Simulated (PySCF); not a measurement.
**Ionisation energy of Hs⁹⁴⁺ by level of theory**

Hs⁹⁴⁺ [Ne] 3s2 3p2 [3p1/2^2, M_J = 0] → Hs⁹⁵⁺ [Ne] 3s2 3p1 [3p1/2^1, M_J = 1/2], as a difference of total energies. Computed with PySCF 2.14 in an even-tempered Gaussian basis (17 s from 45 bohr⁻², ratio 2.4; 15 p from 59 bohr⁻², ratio 2.4; 4 d from 190 bohr⁻², ratio 2.6; 4 f from 290 bohr⁻², ratio 2.6), with the two-component X2C-1e Hamiltonian. Correlated levels: 1s2 frozen; the 44 highest virtual spinors dropped. "Screened" scales the spin-orbit matrix elements by Boettger's factors to mimic the two-electron term; Breit and QED terms are absent.

```json
{"method": "GHF (spin-free)", "ionisation energy (eV)": "15650.2"}
{"method": "GMP2 (spin-free)", "ionisation energy (eV)": "15651.4"}
{"method": "GHF (screened spin-orbit)", "ionisation energy (eV)": "17488.6"}
{"method": "GMP2 (screened spin-orbit)", "ionisation energy (eV)": "17490.5"}
```

Breit and QED terms and the two-electron picture change are absent.

The spin-free rows relax to the high-spin LS determinant and lack the spin-orbit shift.

The labels give the starting determinants; with spin-orbit coupling the two ends relaxed to ⟨J²⟩ = 0.00, ⟨L²⟩ = 1.43, ⟨S²⟩ = 1.43 and ⟨J²⟩ = 0.75, ⟨L²⟩ = 2.16, ⟨S²⟩ = 0.91.

For comparison: 17500 ± 400 eV (theoretical estimate listed by NIST; NIST Atomic Spectra Database, ionization energies).
